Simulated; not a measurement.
The same path of C3H4BrCl (9 atoms, charge 0, multiplicity 1) was run twice with different band settings. Lost on the way: C3–H9. Made: C1–H9.

These are results of an electronic-structure code, RKS r2SCAN-D4/def2-SVP, not measurements.

Relaxed end points:

```xyz
9
Properties=species:S:1:pos:R:3
C 0.035 0.620 1.328
C -0.500 0.018 0.260
C 0.314 -0.429 -0.897
Cl 0.092 -2.181 -1.191
Br -0.187 0.602 -2.506
H -0.589 0.938 2.167
H 1.111 0.816 1.398
H -1.575 -0.178 0.187
H 1.388 -0.251 -0.764
```

```xyz
9
Properties=species:S:1:pos:R:3
C 0.390 0.188 1.155
C -0.362 0.351 -0.122
C -0.223 -0.401 -1.224
Cl 0.886 -1.726 -1.353
Br -1.246 -0.086 -2.787
H -0.305 0.018 1.994
H 0.952 1.107 1.393
H -1.102 1.156 -0.183
H 1.097 -0.651 1.110
```

Common settings: movable images 7; climbing image yes; spring 5.0 eV/Å²; optimiser quadratic models (default); start path through a guess of the saddle point; iteration limit 60; end points relaxed.

| run | force threshold |
| --- | --- |
| 1 | 0.03 eV/Å |
| 2 | 0.2 eV/Å |

Q: What does each run give, and how far can it be trusted?

A: Run 1: converged after 14 iterations, highest image 3.555 eV above the first end. Neighbouring images differ by up to 1.8 eV, so the band resolves the path poorly. A vibrational analysis at the climbing image gives one clearly imaginary mode, 1761i cm⁻¹: a first-order saddle point.
Run 2: converged after 12 iterations, highest image 3.556 eV above the first end. The threshold of 0.2 eV/Å is loose, so the images may lie well off the minimum-energy path. Neighbouring images differ by up to 1.8 eV, so the band resolves the path poorly. Another band between the same ends (7 images) ends at a top of the same energy, where a vibrational analysis finds 1 clearly imaginary mode.
The orbitals stay closed-shell, which can raise the energy where a bond breaks towards radicals; this wasn't checked here.

Wall time of the runs: r2SCAN-D4/def2-SVP relaxation (2 runs, 9 atoms), 12 to 27 s each; r2SCAN-D4/def2-SVP vibrational analysis, 41 s; r2SCAN-D4/def2-SVP path search (2 runs, 9 atoms), 2 to 2.3 min each. They ran on 2 threads of AMD EPYC 9R45 (Zen 5). Launch command: `dft run input.yaml --threads 2 --pin off --max-ram 3072MiB --backend cpu --events-out ev --progress --plain --runs-dir out`. Each time covers all that its run computed. The hosts were shared, and the program was a development build.
